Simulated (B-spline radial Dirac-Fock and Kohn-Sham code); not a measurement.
# Auger decay of the 3d3/2 hole in Md²⁺

System: Md²⁺, [Rn] 5f13, inside a Watson sphere of charge -2 and radius 3 Å (a model of the Madelung potential; inside it an electron's potential energy is raised by 9.6 eV).

The run's input, task.json:

```json
{"items": [{
  "Z": 101,
  "q": 2,
  "cfg": [[1, 0, 2], [2, 0, 2], [2, 1, 6], [3, 0, 2], [3, 1, 6], [3, 2, 10], [4, 0, 2], [4, 1, 6], [4, 2, 10], [4, 3, 14], [5, 0, 2], [5, 1, 6], [5, 2, 10], [5, 3, 13], [6, 0, 2], [6, 1, 6]],
  "A": 258,
  "rrms": 5.8921,
  "watson": [-2, 3.0],
  "do": ["binding", "quiet", "decay"],
  "holes": ["K", "L1", "L2", "L3", "M1", "M2", "M3", "M4", "M5", "N1", "N2", "N3", "N4", "N5", "N6", "N7"]
}]}
```

Launch: `python xray_run.py task.json out`

Model: one-electron (LDA, Dirac) transition rates at Dirac-Fock energies. Program: an atomic code on a B-spline grid. Kinetic energies are configuration averages from the vacuum level; the two-hole energies are estimated from single-hole states.

```csv
transition,kinetic energy (eV),width (meV),share (%)
M4-M5O4,79.40,210,4.5
M4-M5O6,238.9,219,4.7
M4-N1N4,1702.5,121,2.6
M4-N2N4,1911.0,109,2.3
M4-N1N6,–,81.6,1.8
M4-N3N4,2305.2,199,4.3
M4-N2N6,–,71.2,1.5
M4-N4N4,2623.4,189,4.1
M4-N4N5,2693.4,364,7.8
M4-N4N6,–,238,5.1
M4-N4N7,–,276,5.9
M4-N5N6,–,291,6.3
M4-N6N6,–,289,6.2
M4-N4O5,3604.9,75.6,1.6
M4-N6N7,–,821,17.6
M4-N6O7,–,82.7,1.8
```

A dash stands for an energy that rests on an unreliable hole state.

The listed channels hold 78 % of the non-radiative rate. Summed by principal shells, of 4.65 eV in all: MNN 69.0 %, MNO 18.5 %, MMO 10.4 %, MOO 1.3 %, MNP 0.6 %, MMP 0.2 %.

Values without a named source are computed, but for edge energies of neutral atoms, which are taken from tables.
